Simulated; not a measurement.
`[CH3][Zn][NH2]` + `C[Si](C)(C)O` → `[CH3][Zn][O][Si](C)(C)C` + NH₃  (ligand exchange at a Zn–N bond)

Calculated with an electronic-structure code (gas phase, PBE0-D4/def2-TZVP geometries, no zero-point term in ΔE). CCSD(T)/CBS is the MP2 limit (def2-TZVPP, def2-QZVPP) plus CCSD(T) − MP2 in def2-TZVPP, frozen cores. This one scheme is used for every species. DFT in def2-TZVPP. Scalar relativity is left out up to krypton. One conformer a species, not always the lowest.

`[CH3][Zn][NH2]`:

```xyz
8

C    -0.811   -1.340    0.444
Zn    0.171    0.239   -0.063
N     1.194    1.691   -0.470
H    -0.363   -2.232   -0.001
H    -1.850   -1.282    0.114
H    -0.805   -1.469    1.529
H     0.905    2.603   -0.146
H     1.559    1.789   -1.406
```

`C[Si](C)(C)O`:

```xyz
15

C     0.139   -0.907   -1.515
Si   -0.295    0.013    0.054
C     0.696   -0.689    1.476
C     0.013    1.838   -0.136
O    -1.921   -0.113    0.366
H    -0.066   -1.978   -1.422
H     1.201   -0.797   -1.753
H    -0.437   -0.528   -2.363
H     0.499   -1.756    1.614
H     0.452   -0.180    2.412
H     1.769   -0.575    1.300
H     1.067    2.039   -0.347
H    -0.258    2.375    0.776
H    -0.580    2.249   -0.957
H    -2.279   -0.991    0.496
```

`[CH3][Zn][O][Si](C)(C)C`:

```xyz
19

C     2.881    0.428    2.973
Zn    1.487   -0.095    1.763
O     0.198   -0.631    0.683
Si   -0.704   -0.252   -0.619
C    -0.191    1.415   -1.314
C    -0.471   -1.562   -1.935
C    -2.508   -0.181   -0.124
H     2.570    1.289    3.567
H     3.124   -0.391    3.654
H     3.785    0.697    2.423
H     0.859    1.411   -1.620
H    -0.788    1.680   -2.192
H    -0.324    2.211   -0.575
H    -1.086   -1.358   -2.816
H     0.572   -1.613   -2.259
H    -0.749   -2.548   -1.552
H    -2.677    0.588    0.634
H    -2.832   -1.138    0.292
H    -3.148    0.047   -0.981
```

NH₃:

Z-matrix (Å, degrees):
```
N
H 1 1.013
H 1 1.013 2 107.1
H 1 1.013 2 107.1 3 -114.5
```

```csv
level,ΔE (kJ/mol)
r2SCANh-D4,-54.8
BHLYP,-55.5
LC-ωPBE,-49.1
CCSD/def2-TZVPP,-58.0
```

(1) What does CCSD(T)/CBS give? (Best estimate.)

Largest T1 diagnostic among the species: 0.014.

Results:

(1) The calculation gave: -57.7 kJ/mol. The listed levels differ from it by 2.9, 2.2, 8.6, -0.3 kJ/mol.

In def2-TZVPP, CCSD(T) changes the Hartree–Fock value by +5.3 kJ/mol (the triples alone add +0.2 kJ/mol) and MP2 changes it by +7.2 kJ/mol. At CCSD(T), def2-SVP lies −20.9 kJ/mol from the extrapolated value and def2-TZVPP −0.2 kJ/mol. The D4 term adds −5.7 kJ/mol with B3LYP and −3.6 kJ/mol with PBE0; it sums over pairs of atoms, weighted by their polarisabilities, and B3LYP, whose exchange is more repulsive, gets the larger term.

B3LYP here is the variant with VWN-RPA as its local correlation; programs differ in this.

CCSD(T)/CBS has its own doubt, a few kJ/mol, so smaller differences from it don't rank the levels.

Wall-clock times of runs on species here (4 to 19 atoms): PBE0-D4/def2-TZVPP single point (4 runs), 0.46 to 9 s each on 2 to 4 threads, plus one NVIDIA H100 GPU for one of the runs; LC-wPBE/def2-TZVPP single point (4 runs), 0.75 to 12 s each on 2 to 4 threads, plus one NVIDIA H100 GPU for one of the runs; r2SCANh-D4/def2-TZVPP single point (4 runs), 1.2 to 13 s each on 2 to 4 threads, plus one NVIDIA H100 GPU for one of the runs; CCSD(T)/def2-QZVPP single point, 10 s on 2 threads; CCSD(T)/def2-SVP single point (2 runs), 0.51 to 20 s each on 2 threads; PBE0-D4/def2-TZVP vibrational analysis (3 runs), 7.5 s to 2 min each on 2 to 4 threads, plus one NVIDIA H100 GPU for one of the runs. They ran on AMD EPYC 7R13 or Arm Neoverse V2 (where recorded). Some hosts and some GPUs were shared with other jobs. The program was a development build.
